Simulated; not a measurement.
## Nudged elastic band run: B9H2N9O

input.yaml

```yaml
crystal:
  lattice:
    - [7.53, 0.0, 0.0]
    - [-3.765, 6.521171, 0.0]
    - [0.0, 0.0, 11.0]
  atoms:
    - { symbol: B, position: [0.02181778, 0.01635658, 0.06535634] }
    - { symbol: "N", position: [0.24391295, 0.12747441, 0.06540616] }
    - { symbol: B, position: [0.02172463, 0.34986804, 0.06541394] }
    - { symbol: "N", position: [0.2439206, 0.46082958, 0.06563619] }
    - { symbol: B, position: [0.02170264, 0.68295057, 0.06528324] }
    - { symbol: "N", position: [0.24391673, 0.79413477, 0.06545184] }
    - { symbol: B, position: [0.35500607, 0.01637205, 0.06530766] }
    - { symbol: "N", position: [0.57725238, 0.12752555, 0.06476918] }
    - { symbol: B, position: [0.35505247, 0.34967979, 0.06541766] }
    - { symbol: "N", position: [0.57725854, 0.46079051, 0.06492627] }
    - { symbol: B, position: [0.35443625, 0.68276192, 0.06623366] }
    - { symbol: "N", position: [0.57732839, 0.7942008, 0.06836666] }
    - { symbol: B, position: [0.68855444, 0.01703102, 0.06554628] }
    - { symbol: "N", position: [0.9105803, 0.1274898, 0.06569291] }
    - { symbol: B, position: [0.68842224, 0.34976436, 0.064917] }
    - { symbol: "N", position: [0.91059165, 0.46081471, 0.06517357] }
    - { symbol: B, position: [0.68864562, 0.68261905, 0.06578221] }
    - { symbol: "N", position: [0.91060771, 0.79413689, 0.0652222] }
    - { symbol: O, position: [0.64211202, 0.83294308, 0.36253921] }
    - { symbol: H, position: [0.77931594, 0.94980394, 0.3702521] }
    - { symbol: H, position: [0.61556094, 0.82085468, 0.27548771] }
basis:
  ecutwfc: 420.0
kpoints:
  mp_grid: { grid: [2, 2, 1] }
hamiltonian:
  xc: pbe
  dispersion: d3bj
scf:
  occupations: { method: fermi_dirac, width: 0.05 }
  lower_state_search: "off"
neb:
  images: 5
  f_tol: 0.05
  initial_path: linear
  max_iterations: 10
  final_atoms:
    - { symbol: B, position: [0.02188777, 0.01703102, 0.06554628] }
    - { symbol: "N", position: [0.24391363, 0.1274898, 0.06569291] }
    - { symbol: B, position: [0.02175557, 0.34976436, 0.064917] }
    - { symbol: "N", position: [0.24392498, 0.46081471, 0.06517357] }
    - { symbol: B, position: [0.02197895, 0.68261905, 0.06578221] }
    - { symbol: "N", position: [0.24394104, 0.79413689, 0.0652222] }
    - { symbol: B, position: [0.35515111, 0.01635658, 0.06535634] }
    - { symbol: "N", position: [0.57724628, 0.12747441, 0.06540616] }
    - { symbol: B, position: [0.35505796, 0.34986804, 0.06541394] }
    - { symbol: "N", position: [0.57725393, 0.46082958, 0.06563619] }
    - { symbol: B, position: [0.35503597, 0.68295057, 0.06528324] }
    - { symbol: "N", position: [0.57725006, 0.79413477, 0.06545184] }
    - { symbol: B, position: [0.6883394, 0.01637205, 0.06530766] }
    - { symbol: "N", position: [0.91058571, 0.12752555, 0.06476918] }
    - { symbol: B, position: [0.6883858, 0.34967979, 0.06541766] }
    - { symbol: "N", position: [0.91059187, 0.46079051, 0.06492627] }
    - { symbol: B, position: [0.68776958, 0.68276192, 0.06623366] }
    - { symbol: "N", position: [0.91066172, 0.7942008, 0.06836666] }
    - { symbol: O, position: [0.97544535, 0.83294308, 0.36253921] }
    - { symbol: H, position: [1.11264927, 0.94980394, 0.3702521] }
    - { symbol: H, position: [0.94889427, 0.82085468, 0.27548771] }
  order_check: false
```

Command:

```bash
$ dft run input.yaml --threads 1 --pin off --max-ram 3072MiB --backend cpu --events-out ev --progress --plain --runs-dir out
```

Output, in part (warnings, iteration lines):

```
NEB end point (image 0): max|allowed force component| = 2.556e-2 eV/Å (the criterion of neb.relax_end_points is 1.000e-2)
NEB end point (image 6): max|allowed force component| = 2.553e-2 eV/Å (the criterion of neb.relax_end_points is 1.000e-2)
NEB iter   1: max|band force component| = 1.467e-1 eV/Å  barrier→ = 0.0391 eV  barrier← = 0.0391 eV  CI = image 3  Δτ_max = 0.2000 Å  (49 SCF iters)
NEB iter   2: max|band force component| = 1.477e-1 eV/Å  barrier→ = 0.0303 eV  barrier← = 0.0303 eV  CI = image 3  Δτ_max = 0.1010 Å  (39 SCF iters)
NEB iter   3: max|band force component| = 8.441e-2 eV/Å  barrier→ = 0.0288 eV  barrier← = 0.0288 eV  CI = image 3  Δτ_max = 0.1934 Å  (32 SCF iters)
NEB iter   4: max|band force component| = 1.560e-1 eV/Å  barrier→ = 0.0279 eV  barrier← = 0.0279 eV  CI = image 3  Δτ_max = 0.0426 Å  (35 SCF iters)
NEB iter   5: max|band force component| = 8.352e-2 eV/Å  barrier→ = 0.0263 eV  barrier← = 0.0263 eV  CI = image 3  Δτ_max = 0.0975 Å  (30 SCF iters)
NEB iter   6: max|band force component| = 3.226e-2 eV/Å  barrier→ = 0.0252 eV  barrier← = 0.0252 eV  CI = image 3  Δτ_max = 0.0000 Å  (32 SCF iters)
```

The run converged. The order of the stationary point at the top wasn't checked. Limits of this set-up: slab without dipole correction.

Final band:

```
image  path coordinate (Å)  energy (eV)
    0                 0.00        0.000
    1                 0.63        0.003
    2                 1.26        0.015
    3                 1.89        0.025
    4                 2.80        0.006
    5                 3.72       -0.001
    6                 4.63        0.000
```

Run time: 7.2 min on 1 CPU thread of a shared host.
